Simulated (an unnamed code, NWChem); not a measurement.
**Ligand exchange: CF4 + SiH3(InH2) → SiH3(CF3) + InH2F**

Species: CF4 (tetrafluoromethane) `FC(F)(F)F`, singlet; SiH3(InH2), singlet; SiH3(CF3), singlet; InH2F `[F][InH2]`, singlet. The partners trade F for SiH3: C–F and In–SiH3 bonds give way to C–SiH3 and In–F.

Shapes, held fixed at every level: PBE0-D4/def2-TZVP. Programs: the unnamed code. Electronic energies: no zero-point or thermal term.

| level | kind | ΔE (kJ/mol) | less CCSD(T)/def2-TZVPP |
| --- | --- | --- | --- |
| r2SCAN-D4/def2-TZVPP | meta-GGA | -43.0 | -5.3 |
| B3LYP-D4/def2-TZVPP | global hybrid | -54.8 | -17.1 |
| PBE0-D4/def2-TZVPP | global hybrid | -29.7 | +8.0 |
| B2PLYP/def2-TZVPP | double hybrid | -53.0 | -15.3 |
| MP2/def2-TZVPP | perturbation theory | -43.8 | -6.1 |
| CCSD/def2-SVP | coupled cluster or CI | -9.9 | +27.8 |
| CCSD/def2-TZVPP | coupled cluster or CI | -35.6 | +2.1 |
| CCSD(T)/def2-TZVPP | coupled cluster or CI | -37.7 | 0.0 |

The highest level, CCSD(T)/def2-TZVPP, gives ΔE = -37.7 kJ/mol; the levels span -54.8 to -9.9. The column of differences is taken from that level and isn't an error. No measured value is set beside it here. For atoms past krypton def2 sets carry core potentials with scalar relativity. Outer-core shells of In are correlated in most correlated rows, in sets that cover them unevenly.

Timing: 28 timed runs behind this (inputs of 4 to 8 atoms) took 0.7 to 97 s of wall time each (median 2.6 s), on 1 to 4 threads of Arm Neoverse V2 or Intel Xeon at 2.3 GHz (where recorded). Some hosts were shared, so the times are rough. The unnamed code was a development build.
